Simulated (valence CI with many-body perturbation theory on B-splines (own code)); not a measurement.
Es36+: electric-dipole lines

Calculated by configuration interaction combined with many-body perturbation theory (CI+MBPT): three valence electrons over a frozen Dirac-Fock core [Kr] 4d10 4f14, radial functions for each j: 11 s, 11 p, 9 d, 7 f, 5 g, 2 h, 1 i, with the one-electron correlation potential Σ1, the two-electron term Σ2, the three-electron term Σ3, Breit, model QED; selected CI, second order for the rest (own B-spline code, finite nucleus).

No measured spectrum was set against this ion. As an estimate, large intervals hold to a few tenths of a per cent, small ones and those within an open d or f shell to about a per cent. The list stops below the first excitations out of the core.

Lines 1 to 9 of 9 in falling wavelength, among levels below 1968100 cm⁻¹, chosen from the strongest by gf and those to the six lowest levels. Wavelengths and rates use the calculated energies. Electric multipoles are in the length gauge, E1 and E2 with the static RPA response of the core. Weak lines are less certain than strong ones. Lines between different terms over intervals too small for the method are left out, as are lines whose strength nearly cancels. The highest levels of a list are the least certain.

Levels are named by their leading jj configuration (3d3/2^4 stands for four electrons in 3d with j = 3/2), which in mixed levels can hold well under half, so a name can repeat and another be missing. Letters in brackets count levels of one name in rising energy.

| λ vac (Å) | Upper | Lower | A (s⁻¹) | S (a.u.) with core polarisation | S without |
| --- | --- | --- | --- | --- | --- |
| 349.5 | (5s^2 5p3/2) J=3/2 | (5s 5p1/2^2) J=1/2 | 7.78e+06 | 6.55e-04 | 7.67e-04 |
| 170.3 | (5s 5p1/2 5p3/2) J=3/2 [a] | (5s^2 5p3/2) J=3/2 | 3.00e+09 | 2.93e-02 | 3.46e-02 |
| 157.1 | (5s 5p1/2 5p3/2) J=5/2 | (5s^2 5p3/2) J=3/2 | 1.68e+10 | 1.93e-01 | 2.28e-01 |
| 150.4 | (5s 5p1/2^2) J=1/2 | (5s^2 5p1/2) J=1/2 | 3.79e+10 | 1.27e-01 | 1.49e-01 |
| 143.0 | (5s 5p1/2 5p3/2) J=3/2 [b] | (5s^2 5p3/2) J=3/2 | 2.37e+10 | 1.37e-01 | 1.61e-01 |
| 141.8 | (5s 5p1/2 5p3/2) J=1/2 | (5s^2 5p3/2) J=3/2 | 2.87e+10 | 8.08e-02 | 9.52e-02 |
| 65.01 | (5s 5p1/2 5p3/2) J=3/2 [a] | (5s^2 5p1/2) J=1/2 | 8.85e+09 | 4.80e-03 | 5.58e-03 |
| 60.59 | (5s 5p1/2 5p3/2) J=3/2 [b] | (5s^2 5p1/2) J=1/2 | 7.14e+11 | 3.14e-01 | 3.64e-01 |
| 60.36 | (5s 5p1/2 5p3/2) J=1/2 | (5s^2 5p1/2) J=1/2 | 1.13e+12 | 2.46e-01 | 2.86e-01 |

The calculation behind this took 1.9 min of wall time on one thread of Intel Xeon Platinum 8259CL (Skylake/Cascade Lake). The host was shared with other jobs, which can slow a run.
